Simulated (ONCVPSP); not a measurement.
**Building the ONCV potential for Ba (Z = 56) (LDA (Perdew-Wang 92), scalar-relativistic).**

ONCVPSP 4.0.1 was run on this input:

```
# ATOM AND REFERENCE CONFIGURATION
# atsym  z   nc   nv     iexc    psfile
  Ba 56.00   11    1  -001012      upf
#
#   n    l    f
    1    0    2.00
    2    0    2.00
    2    1    6.00
    3    0    2.00
    3    1    6.00
    3    2   10.00
    4    0    2.00
    4    1    6.00
    4    2   10.00
    5    0    2.00
    5    1    6.00
    6    0    2.00
#
# PSEUDOPOTENTIAL AND OPTIMIZATION
# lmax
    2
#
#   l,   rc,      ep,       ncon, nbas, qcut
    0    3.65    0.00    5    9    2.00
    1    4.00    0.36    4    7    1.90
    2    3.90    0.14    5    9    2.30
#
# LOCAL POTENTIAL
# lloc, lpopt,  rc(5),   dvloc0
    4    5    2.30    2.00
#
# VANDERBILT-KLEINMAN-BYLANDER PROJECTORs
# l, nproj, debl
    0    2    2.90
    1    2    0.80
    2    2    1.30
#
# MODEL CORE CHARGE
# icmod, fcfact, rcfact
    0    0.00    0.00
#
# LOG DERIVATIVE ANALYSIS
# epsh1, epsh2, depsh
   -2.00    5.00    0.02
#
# OUTPUT GRID
# rlmax, drl
    6.00    0.01
#
# TEST CONFIGURATIONS
# ncnf
    4
# nvcnf
#   n    l    f
    1
    6    0    1.00
#
    1
    6    0    1.50
#
    2
    6    0    1.00
    6    1    1.00
#
    2
    6    0    0.00
    6    1    2.00
#
```

Command:

```bash
oncvpsp.x < Ba.dat > Ba.out
```

The program printed (shortened: citation, most of the input echo, consistency checks and plot data are left out):

```
ONCVPSP  (Optimized Norm-Conservinng Vanderbilt PSeudopotential)
scalar-relativistic version 4.0.1

#   n    l    f        energy (Ha)
    1    0    2.00    -1.3678413E+03
    2    0    2.00    -2.1623962E+02
    2    1    6.00    -1.9400545E+02
    3    0    2.00    -4.5627191E+01
    3    1    6.00    -3.8498500E+01
    3    2   10.00    -2.8116590E+01
    4    0    2.00    -8.9395256E+00
    4    1    6.00    -6.6375995E+00
    4    2   10.00    -3.2947127E+00
    5    0    2.00    -1.2423078E+00
    5    1    6.00    -6.9107538E-01
    6    0    2.00    -1.2301804E-01

Reference configufation results
  iterations    25
  all-electron total energy (Ha)   -8.12931106D+03

Begin loop to  construct optimized pseudo wave functions
and semi-local pseudopoentials for all angular momenta

   Wellstate for l =  0  n = 10
     eigenvalue =   2.7770
     asymptotic potential =   3.2770
     half-point radius =  6.6854

Calculating optimized projector #   1

 for l=   0

    Fraction of norm inside rc  0.261911
    Optimizing pswf for qcut=   2.00 a_B^-1,  ecut=   1.99 Ha
    Residual kinetic energy error=  4.63D-04 Ha

    Energy error per electron        Cutoff
         Ha          eV             Ha
         0.01000     0.27211        0.61
         0.00100     0.02721        1.39
         0.00010     0.00272       13.41
         0.00001     0.00027       16.92

Calculating optimized projector #   2

 for l=   0

    Fraction of norm inside rc  0.170092
    Optimizing pswf for qcut=   2.00 a_B^-1,  ecut=   1.99 Ha
    Residual kinetic energy error=  4.28D-01 Ha

    Energy error per electron        Cutoff
         Ha          eV             Ha
         0.01000     0.27211        8.51
         0.00100     0.02721       16.89
         0.00010     0.00272       19.58
         0.00001     0.00027       21.84

WARNING wellstate: moderately localized bound state found for n= 6 l=  1
WARNING scattering state with energy  0.05000000
WARNING will be used for the first projector

   Wellstate for l =  1  n =  7
     eigenvalue =   0.0500
     asymptotic potential =   0.5500
     half-point radius = 26.4179

   Wellstate for l =  1  n =  8
     eigenvalue =   0.8500
     asymptotic potential =   1.3500
     half-point radius =  8.0549

Calculating optimized projector #   1

 for l=   1

    Fraction of norm inside rc  0.073021
    Optimizing pswf for qcut=   1.90 a_B^-1,  ecut=   1.80 Ha
    Residual kinetic energy error=  1.26D-04 Ha

    Energy error per electron        Cutoff
         Ha          eV             Ha
         0.01000     0.27211        0.27
         0.00100     0.02721        0.66
         0.00010     0.00272        2.95
         0.00001     0.00027        8.63

Calculating optimized projector #   2

 for l=   1

    Fraction of norm inside rc  0.209462
    Optimizing pswf for qcut=   1.90 a_B^-1,  ecut=   1.80 Ha
    Residual kinetic energy error=  3.37D-02 Ha

    Energy error per electron        Cutoff
         Ha          eV             Ha
         0.01000     0.27211        5.79
         0.00100     0.02721       11.76
         0.00010     0.00272       14.53
         0.00001     0.00027       20.65

WARNING wellstate: localized bound state found for n= 5 l= 2
WARNING this state with energy -0.07840561
WARNING will be used for the first projector

   Wellstate for l =  2  n =  8
     eigenvalue =   1.2216
     asymptotic potential =   1.7216
     half-point radius =  7.6482

Calculating optimized projector #   1

 for l=   2

    Fraction of norm inside rc  0.670186
    Optimizing pswf for qcut=   2.30 a_B^-1,  ecut=   2.64 Ha
    Residual kinetic energy error=  9.61D-03 Ha

    Energy error per electron        Cutoff
         Ha          eV             Ha
         0.01000     0.27211        2.64
         0.00100     0.02721       10.39
         0.00010     0.00272       18.21
         0.00001     0.00027       20.21

Calculating optimized projector #   2

 for l=   2

    Fraction of norm inside rc  0.246967
    Optimizing pswf for qcut=   2.30 a_B^-1,  ecut=   2.64 Ha
    Residual kinetic energy error=  1.08D-01 Ha

    Energy error per electron        Cutoff
         Ha          eV             Ha
         0.01000     0.27211        4.03
         0.00100     0.02721       11.67
         0.00010     0.00272       22.09
         0.00001     0.00027       25.03

Construct Vanderbilt / Kleinmman-Bylander projectors

B matrix Hermiticity error, ll=   0
   1   2   -5.0420E-05

  Orthonormal projector coefficients  3.8974E+00  7.3308E-01

B matrix Hermiticity error, ll=   1
   1   2    1.2272E-05

  Orthonormal projector coefficients  2.4220E+00  4.9492E-01

B matrix Hermiticity error, ll=   2
   1   2    3.4328E-05

  Orthonormal projector coefficients -9.0416E-01 -8.2675E-01

Pseudoatom total energy   -0.560665

Diagnostic tests using Vanderbilt-Kleinman-Bylander pseudopotentials
  1 or more projectors used as specified by nproj input data

   l    rcore       rmatch      e in        delta e   norm test  slope test

   0   3.6510715   3.7619259  -0.1230180  -0.0000001   1.0000037   0.9999994
   0   3.6510715   3.7619259   2.7769820   0.0000092   1.0000773   1.0000773

   1   4.0177973   4.1397863   0.0500000   0.0000004   1.0000286   1.0000286
   1   4.0177973   4.1397863   0.8500000  -0.0000001   1.0001779   1.0001779

   2   3.9227994   4.0419041  -0.0784056  -0.0000000   1.0000247   1.0000259
   2   3.9227994   4.0419041   1.2215944   0.0000025   1.0000695   1.0000695

 Testing for bound ghosts
   n   l    E NL Schr. Eq   E Basis Diag.   E Cutoff

   1   0       -0.123018       -0.121730     25.98

   2   1       -0.047210       -0.043003     13.64

   3   2       -0.078406       -0.078100     28.79

 Testing for highly-localized positive-energy ghosts
       l    <radius>/rc     E Basis Diag.   E Cutoff

       1        0.558073        1.008313     13.64  WARNING - GHOST(+)

Test configuration 0

   n   l     f        eae           eps        diff
   1   0  2.0000-1367.84131055
   2   0  2.0000 -216.23961750
   2   1  6.0000 -194.00544878
   3   0  2.0000  -45.62719053
   3   1  6.0000  -38.49850019
   3   2 10.0000  -28.11659038
   4   0  2.0000   -8.93952558
   4   1  6.0000   -6.63759955
   4   2 10.0000   -3.29471275
   5   0  2.0000   -1.24230778
   5   1  6.0000   -0.69107538
   6   0  2.0000   -0.12301804   -0.12301809   -5.04D-08

    Total energies and differences
      AE_ref= -8.12931106D+03  AE_tst= -8.12931106D+03  dif=  0.00D+00
      PS_ref= -5.60664636D-01  PS_tst= -5.60664636D-01  dif=  4.44D-16
      PSP excitation error= -4.44D-16

Test configuration 1

   n   l     f        eae           eps        diff
   1   0  2.0000-1368.05549131
   2   0  2.0000 -216.45359895
   2   1  6.0000 -194.21942472
   3   0  2.0000  -45.84105306
   3   1  6.0000  -38.71235993
   3   2 10.0000  -28.33046513
   4   0  2.0000   -9.15291753
   4   1  6.0000   -6.85091930
   4   2 10.0000   -3.50786454
   5   0  2.0000   -1.45324126
   5   1  6.0000   -0.90012855
   6   0  1.0000   -0.28740565   -0.28367589    3.73D-03

    Total energies and differences
      AE_ref= -8.12931106D+03  AE_tst= -8.12910752D+03  dif=  2.04D-01
      PS_ref= -5.60664636D-01  PS_tst= -3.58388259D-01  dif=  2.02D-01
      PSP excitation error=  1.26D-03

Test configuration 2

   n   l     f        eae           eps        diff
   1   0  2.0000-1367.94308186
   2   0  2.0000 -216.34131306
   2   1  6.0000 -194.10714172
   3   0  2.0000  -45.72884160
   3   1  6.0000  -38.60015010
   3   2 10.0000  -28.21824605
   4   0  2.0000   -9.04099495
   4   1  6.0000   -6.73904080
   4   2 10.0000   -3.39608840
   5   0  2.0000   -1.34281899
   5   1  6.0000   -0.79083735
   6   0  1.5000   -0.20273179   -0.20172717    1.00D-03

    Total energies and differences
      AE_ref= -8.12931106D+03  AE_tst= -8.12922988D+03  dif=  8.12D-02
      PS_ref= -5.60664636D-01  PS_tst= -4.79681092D-01  dif=  8.10D-02
      PSP excitation error=  1.97D-04

Test configuration 3

   n   l     f        eae           eps        diff
   1   0  2.0000-1367.88491542
   2   0  2.0000 -216.28328874
   2   1  6.0000 -194.04907079
   3   0  2.0000  -45.67093907
   3   1  6.0000  -38.54224024
   3   2 10.0000  -28.16033597
   4   0  2.0000   -8.98311877
   4   1  6.0000   -6.68115615
   4   2 10.0000   -3.33819108
   5   0  2.0000   -1.28484736
   5   1  6.0000   -0.73246932
   6   0  1.0000   -0.14554082   -0.14416111    1.38D-03
   6   1  1.0000   -0.06539224   -0.06546142   -6.92D-05

    Total energies and differences
      AE_ref= -8.12931106D+03  AE_tst= -8.12923312D+03  dif=  7.79D-02
      PS_ref= -5.60664636D-01  PS_tst= -4.83465939D-01  dif=  7.72D-02
      PSP excitation error=  7.39D-04

Test configuration 4

psatom: WARNING lschvkbb convergence error n,l,iter=   2   1   2
ea(ii),et,emin,emax -3.260552E-01 -2.934497E-01 -2.934497E-01 -2.934497E-01
run_config: WARNING for fully non-local PS atom, stg. 2
 WARNING no output for configuration 5
```

The run took about 5 s on one core of a shared server CPU.
